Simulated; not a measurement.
`[OH][Ga]([SH])[SiH2]F` + `CN[SiH3]` → `CN([SiH3])[SiH2]F` + `[OH][GaH][SH]`  (cleavage of the Si–Ga bond)

Computed with an electronic-structure code on PBE0-D4/def2-TZVP structures; ΔE is electronic, products minus reactants. CCSD(T)/CBS is the MP2 limit (def2-TZVPP, def2-QZVPP) plus CCSD(T) − MP2 in def2-TZVPP, frozen cores. Functionals use def2-TZVPP. B3LYP here is the variant with VWN-RPA as its local correlation; programs differ in this. For Ga outer-core shells are correlated without core-valence functions, which leaves a few kJ/mol of doubt a bond. Scalar relativity is left out up to krypton. Each species was taken in one conformer, which may not be the lowest.

(1) Is it downhill or uphill in electronic energy at CCSD(T)/CBS, and by how much? (Best estimate.)

(2) What do these levels give: PBE-D4, B3LYP-D4, ωB97X-V, ωB97M-V, B2PLYP, r2SCAN, B3LYP, MP2/def2-TZVPP, CCSD/def2-TZVPP, CCSD(T)/def2-TZVPP, MP2/def2-QZVPP, CCSD/CBS(def2)? (Best estimate.)

Largest T1 diagnostic among the species: 0.014.

Answers

(1) The program gave: Downhill: ΔE = -75.6 kJ/mol.

(2) The calculation gave: PBE-D4 -56.1, B3LYP-D4 -67.9, ωB97X-V -73.7, ωB97M-V -77.6, B2PLYP -71.6, r2SCAN -69.2, B3LYP -61.8, MP2/def2-TZVPP -84.1, CCSD/def2-TZVPP -76.8, CCSD(T)/def2-TZVPP -77.2, MP2/def2-QZVPP -83.8, CCSD/CBS(def2) -75.2 kJ/mol.

The D4 term adds −6.1 kJ/mol with B3LYP and −3.1 kJ/mol with PBE0; it sums over pairs of atoms, weighted by their polarisabilities, and B3LYP, whose exchange is more repulsive, gets the larger term. From PBE to PBE0 (25 % exact exchange), in def2-TZVPP and without D4, ΔE moves by −7.5 kJ/mol.

Wall-clock times of runs on species here (6 to 13 atoms): PBE-D4/def2-TZVPP single point (4 runs), 1.7 to 4.6 s each; wB97X-V/def2-TZVPP single point (4 runs), 4.3 to 12 s each; MP2/def2-QZVPP single point (4 runs), 10 to 35 s each; PBE0-D4/def2-TZVP vibrational analysis (3 runs), 51 s to 2.8 min each. They ran on 2 to 4 threads of Intel Xeon Platinum 8488C or Intel Xeon Platinum 8581C (where recorded). Some hosts were shared, and the program was a development build.
